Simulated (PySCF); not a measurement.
B3LYP has the VWN-RPA correlation part, as in Gaussian. 

Level of theory: B3LYP-D3(BJ)/def2-TZVP (PySCF).

```python
import json, numpy as np
from pyscf import gto, dft
from fastk import lowrank_exchange
atoms = """
Si    -0.527379     0.056369    -0.070250
S      1.377600    -0.939888    -0.082832
H     -1.483771    -0.951757    -0.572290
H     -0.527646     1.241216    -0.957064
H     -0.909646     0.482334     1.294562
H      2.067966     0.113038     0.388793
"""
def scf(charge, spin, dm0=None):
    mol = gto.M(atom=atoms, basis='def2-tzvp', ecp={}, charge=charge, spin=spin, verbose=4, max_memory=3780)
    mf = dft.KS(mol, xc='b3lyp').density_fit(auxbasis="def2-universal-jkfit")
    mf.disp = 'd3bj'
    mf.grids.level = 3
    mf.conv_tol = 1e-8
    mf.max_cycle = 60
    mf.kernel(dm0)
    if not mf.converged:
        mf = mf.newton().run(mf.mo_coeff, mf.mo_occ).undo_soscf()
    return mf
mf = scf(0, 0)
lowrank_exchange(mf)  # same exchange matrices as the stock routine, built faster for response steps
e, occ = np.ravel(mf.mo_energy), np.ravel(mf.mo_occ)
ev = 27.211386245988
occupied, empty = np.sort(e[occ > 0]) * ev, np.sort(e[occ == 0]) * ev
print("highest occupied levels (eV):", np.round(occupied[-6:], 3))
print("lowest empty levels (eV):", np.round(empty[:6], 3))
res = dict(converged=bool(mf.converged), energy=mf.e_tot, dispersion=float(mf.get_dispersion()) if mf.do_disp() else 0.0, nlc=bool(mf.do_nlc()), nao=mf.mol.nao, cycles=mf.cycles,
           occupied=occupied[-8:].tolist(), empty=empty[:8].tolist(), dipole=mf.dip_moment().tolist(), s2=float(mf.spin_square()[0]),
           mulliken=mf.mulliken_pop(verbose=3)[1].tolist(), meta_lowdin=mf.mulliken_meta(verbose=3)[1].tolist())
mf.grids = dft.gen_grid.Grids(mf.mol).set(level=1).build()  # coarser grid for the response steps
for singlet, n in ((True, 6), (False, 3)):
    td = mf.TDA(); td.singlet = singlet; td.nstates = n; td.conv_tol = 1e-4; td.kernel(); td.analyze(verbose=3)
    res["singlets" if singlet else "triplets"] = dict(e=(td.e * ev).tolist(), converged=np.ravel(td.converged).tolist(), f=td.oscillator_strength().tolist() if singlet else None)
dm = mf.make_rdm1()
res["vertical"] = []
for charge, spin in [(1, 1)]:
    ion = scf(charge, spin, np.array([dm / 2, dm / 2]) if dm.ndim == 2 else dm.sum(0))
    res["vertical"].append(dict(charge=charge, spin=spin, energy=ion.e_tot, converged=bool(ion.converged), s2=float(ion.spin_square()[0]), homo=float(np.ravel(ion.mo_energy)[np.ravel(ion.mo_occ) > 0].max() * ev)))
json.dump(res, open("result.json", "w"))
```

Output (fastk is a local helper that only speeds up exchange builds; the second block of atomic charges is the meta-Löwdin one):

```
nuclear repulsion = 88.9183357917866
number of shells = 42
number of NR pGTOs = 158
number of NR cGTOs = 98
basis = def2-tzvp
ecp = {}

******** <class 'pyscf.df.df_jk.DFRKS'> ********
method = DFRKS
initial guess = minao
damping factor = 0
level_shift factor = 0
DIIS = <class 'pyscf.scf.diis.CDIIS'>
diis_start_cycle = 1
diis_space = 8
diis_damp = 0
SCF conv_tol = 1e-08
SCF conv_tol_grad = None
SCF max_cycles = 60
direct_scf = False
XC library pyscf.dft.libxc version 7.1.2
    S. Lehtola, C. Steigemann, M. J. T. Oliveira, and M. A. L. Marques,  SoftwareX 7, 1–5 (2018)
XC functionals = b3lyp
    P. J. Stephens, F. J. Devlin, C. F. Chabalowski, and M. J. Frisch,  J. Phys. Chem. 98, 11623 (1994)
radial grids:
    Treutler-Ahlrichs [JCP 102, 346 (1995); DOI:10.1063/1.469408] (M4) radial grids

becke partition: Becke, JCP 88, 2547 (1988); DOI:10.1063/1.454033
grids dens level: 3
symmetrized grids: False
small_rho_cutoff = 0
Initial guess from minao.
tot grids = 77296
******** <class 'pyscf.df.df.DF'> ********
auxbasis = def2-universal-jkfit
Calc dispersion correction with DFTD3.
Parameters: xc=b3lyp, version=d3bj, atm=False
init E= -690.056071294516
  HOMO = -0.295476945225239  LUMO = -0.0374535297803637  gap/eV = 7.02117
cycle= 1 E= -690.16508136442  delta_E= -0.109  |g|= 0.223  |ddm|=  1.7
  HOMO = -0.230932106714032  LUMO = -0.00312159386957589  gap/eV = 6.19904
cycle= 2 E= -690.163061203934  delta_E= 0.00202  |g|= 0.242  |ddm|= 0.446
  HOMO = -0.266520462394254  LUMO = -0.00472797499352188  gap/eV = 7.12374
cycle= 3 E= -690.178962215224  delta_E= -0.0159  |g|= 0.0279  |ddm|= 0.246
  HOMO = -0.266140045636714  LUMO = -0.00634026628686805  gap/eV = 7.06951
cycle= 4 E= -690.179114366031  delta_E= -0.000152  |g|= 0.00539  |ddm|= 0.0224
  HOMO = -0.266072050054778  LUMO = -0.00581105349837558  gap/eV = 7.08206
cycle= 5 E= -690.179121601644  delta_E= -7.24e-06  |g|= 0.00285  |ddm|= 0.00703
  HOMO = -0.266250974889083  LUMO = -0.00596386104158444  gap/eV = 7.08277
cycle= 6 E= -690.179124004003  delta_E= -2.4e-06  |g|= 0.000461  |ddm|= 0.0024
  HOMO = -0.266193492612818  LUMO = -0.00595233472353086  gap/eV = 7.08152
cycle= 7 E= -690.179124065269  delta_E= -6.13e-08  |g|= 6.37e-05  |ddm|= 0.000428
  HOMO = -0.266183551386419  LUMO = -0.00595030282922122  gap/eV = 7.08131
cycle= 8 E= -690.179124066556  delta_E= -1.29e-09  |g|= 1.93e-05  |ddm|= 6.56e-05
  HOMO = -0.266189008893619  LUMO = -0.00595255497818245  gap/eV = 7.08139
Extra cycle  E= -690.179124066577  delta_E= -2.08e-11  |g|= 1.8e-05  |ddm|= 3.12e-05
converged SCF energy = -690.179124066577
highest occupied levels (eV): [-14.748 -11.494 -10.033  -9.788  -9.09   -7.243]
lowest empty levels (eV): [-0.162  0.15   0.903  1.147  1.495  3.796]
Calc dispersion correction with DFTD3.
Parameters: xc=b3lyp, version=d3bj, atm=False
Dipole moment(X, Y, Z, Debye): -0.24856,  0.97599,  0.28656
 ** Mulliken atomic charges  **
charge of    0Si =      0.28542
charge of    1S =     -0.30133
charge of    2H =     -0.03962
charge of    3H =     -0.04321
charge of    4H =     -0.04321
charge of    5H =      0.14195
 ** Mulliken atomic charges  **
charge of    0Si =      0.48246
charge of    1S =     -0.29326
charge of    2H =     -0.08728
charge of    3H =     -0.10105
charge of    4H =     -0.10105
charge of    5H =      0.10018
tot grids = 22616

******** <class 'pyscf.tdscf.rks.TDA'> for <class 'pyscf.df.df_jk.DFRKS'> ********
nstates = 6 singlet
deg_eia_thresh = 1.000e-03
wfnsym = None
conv_tol = 0.0001
eigh lindep = 1e-12
eigh level_shift = 0
eigh max_cycle = 100

Excitation energies (eV)
[5.99506045 6.02660642 7.00404552 7.43215736 7.82132506 7.98474825]

** Singlet excitation energies and oscillator strengths **
Excited State   1:      5.99506 eV    206.81 nm  f=0.0198
Excited State   2:      6.02661 eV    205.73 nm  f=0.0048
Excited State   3:      7.00405 eV    177.02 nm  f=0.0001
Excited State   4:      7.43216 eV    166.82 nm  f=0.0036
Excited State   5:      7.82133 eV    158.52 nm  f=0.0081
Excited State   6:      7.98475 eV    155.28 nm  f=0.0612

******** <class 'pyscf.tdscf.rks.TDA'> for <class 'pyscf.df.df_jk.DFRKS'> ********
nstates = 3 triplet
deg_eia_thresh = 1.000e-03
wfnsym = None
conv_tol = 0.0001
eigh lindep = 1e-12
eigh level_shift = 0
eigh max_cycle = 100

Excitation energies (eV)
[5.50237519 5.61152412 6.84159703]

** Triplet excitation energies and oscillator strengths **
Excited State   1:      5.50238 eV    225.33 nm  f=0.0000
Excited State   2:      5.61152 eV    220.95 nm  f=0.0000
Excited State   3:      6.84160 eV    181.22 nm  f=0.0000

nuclear repulsion = 88.9183357917866
number of shells = 42
number of NR pGTOs = 158
number of NR cGTOs = 98
basis = def2-tzvp
ecp = {}

******** <class 'pyscf.df.df_jk.DFUKS'> ********
method = DFUKS
initial guess = minao
damping factor = 0
level_shift factor = 0
DIIS = <class 'pyscf.scf.diis.CDIIS'>
diis_start_cycle = 1
diis_space = 8
diis_damp = 0
SCF conv_tol = 1e-08
SCF conv_tol_grad = None
SCF max_cycles = 60
direct_scf = False
number electrons alpha = 17  beta = 16
XC library pyscf.dft.libxc version 7.1.2
    S. Lehtola, C. Steigemann, M. J. T. Oliveira, and M. A. L. Marques,  SoftwareX 7, 1–5 (2018)
XC functionals = b3lyp
    P. J. Stephens, F. J. Devlin, C. F. Chabalowski, and M. J. Frisch,  J. Phys. Chem. 98, 11623 (1994)
radial grids:
    Treutler-Ahlrichs [JCP 102, 346 (1995); DOI:10.1063/1.469408] (M4) radial grids

becke partition: Becke, JCP 88, 2547 (1988); DOI:10.1063/1.454033
grids dens level: 3
symmetrized grids: False
small_rho_cutoff = 0
tot grids = 77296
******** <class 'pyscf.df.df.DF'> ********
auxbasis = def2-universal-jkfit
Calc dispersion correction with DFTD3.
Parameters: xc=b3lyp, version=d3bj, atm=False
init E= -690.179124066577
  alpha nocc = 17  HOMO = -0.266183568714659  LUMO = -0.00595039154686455
  beta  nocc = 16  HOMO = -0.334045672453406  LUMO = -0.266183568714666

WARN: HOMO -0.266183568714659 >= LUMO -0.266183568714666

cycle= 1 E= -689.769537512233  delta_E= 0.41  |g|= 0.241  |ddm|= 0.521
  alpha nocc = 17  HOMO = -0.567362397517202  LUMO = -0.297071663966104
  beta  nocc = 16  HOMO = -0.564976472968404  LUMO = -0.532268829277779
  HOMO = -0.564976472968  LUMO = -0.532268829278  gap/eV = 0.89002
cycle= 2 E= -689.690184949979  delta_E= 0.0794  |g|= 0.417  |ddm|= 0.651
  alpha nocc = 17  HOMO = -0.577202884798142  LUMO = -0.239730851419817
  beta  nocc = 16  HOMO = -0.58038831715691  LUMO = -0.475986691404319
  HOMO = -0.577202884798  LUMO = -0.475986691404  gap/eV = 2.75423
cycle= 3 E= -689.81418635522  delta_E= -0.124  |g|= 0.0612  |ddm|= 0.416
  alpha nocc = 17  HOMO = -0.563656438964701  LUMO = -0.230998362693527
  beta  nocc = 16  HOMO = -0.56365346438097  LUMO = -0.461014626091217
  HOMO = -0.563653464381  LUMO = -0.461014626091  gap/eV = 2.79295
cycle= 4 E= -689.817014960329  delta_E= -0.00283  |g|= 0.0182  |ddm|= 0.0748
  alpha nocc = 17  HOMO = -0.564112665932149  LUMO = -0.230910151532637
  beta  nocc = 16  HOMO = -0.563641571242034  LUMO = -0.45668916998504
  HOMO = -0.563641571242  LUMO = -0.456689169985  gap/eV = 2.91032
cycle= 5 E= -689.81723620984  delta_E= -0.000221  |g|= 0.00587  |ddm|= 0.0205
  alpha nocc = 17  HOMO = -0.564991602259974  LUMO = -0.231255118130096
  beta  nocc = 16  HOMO = -0.563629296069974  LUMO = -0.456136078458574
  HOMO = -0.56362929607  LUMO = -0.456136078459  gap/eV = 2.92504
cycle= 6 E= -689.817260540879  delta_E= -2.43e-05  |g|= 0.00296  |ddm|= 0.00726
  alpha nocc = 17  HOMO = -0.564891300949193  LUMO = -0.231765314254399
  beta  nocc = 16  HOMO = -0.563703156094579  LUMO = -0.456302389375193
  HOMO = -0.563703156095  LUMO = -0.456302389375  gap/eV = 2.92252
cycle= 7 E= -689.817267913718  delta_E= -7.37e-06  |g|= 0.000868  |ddm|= 0.00294
  alpha nocc = 17  HOMO = -0.564766283935758  LUMO = -0.231934854408944
  beta  nocc = 16  HOMO = -0.563548337978355  LUMO = -0.456356365349993
  HOMO = -0.563548337978  LUMO = -0.45635636535  gap/eV = 2.91684
cycle= 8 E= -689.817268711177  delta_E= -7.97e-07  |g|= 0.000294  |ddm|= 0.00121
  alpha nocc = 17  HOMO = -0.56472939879287  LUMO = -0.231950934281796
  beta  nocc = 16  HOMO = -0.563566262589801  LUMO = -0.456364694365366
  HOMO = -0.56356626259  LUMO = -0.456364694365  gap/eV = 2.91710
cycle= 9 E= -689.817268804581  delta_E= -9.34e-08  |g|= 0.000124  |ddm|= 0.00041
  alpha nocc = 17  HOMO = -0.564697079043762  LUMO = -0.231967615682585
  beta  nocc = 16  HOMO = -0.563553474628024  LUMO = -0.456370901654655
  HOMO = -0.563553474628  LUMO = -0.456370901655  gap/eV = 2.91659
cycle= 10 E= -689.817268824892  delta_E= -2.03e-08  |g|= 2.97e-05  |ddm|= 0.000224
  alpha nocc = 17  HOMO = -0.564691453686104  LUMO = -0.231972157981683
  beta  nocc = 16  HOMO = -0.563553881939017  LUMO = -0.45637617491953
  HOMO = -0.563553881939  LUMO = -0.45637617492  gap/eV = 2.91645
cycle= 11 E= -689.817268826035  delta_E= -1.14e-09  |g|= 5.5e-06  |ddm|= 5.99e-05
  alpha nocc = 17  HOMO = -0.564691025736275  LUMO = -0.231971824163486
  beta  nocc = 16  HOMO = -0.56355336403618  LUMO = -0.45637546221662
  HOMO = -0.563553364036  LUMO = -0.456375462217  gap/eV = 2.91646
Extra cycle  E= -689.817268826067  delta_E= -3.21e-11  |g|= 3.01e-06  |ddm|= 9.05e-06
converged SCF energy = -689.817268826067  <S^2> = 0.75562974  2S+1 = 2.0056218
```

Cost: around 40 core-seconds (rough).
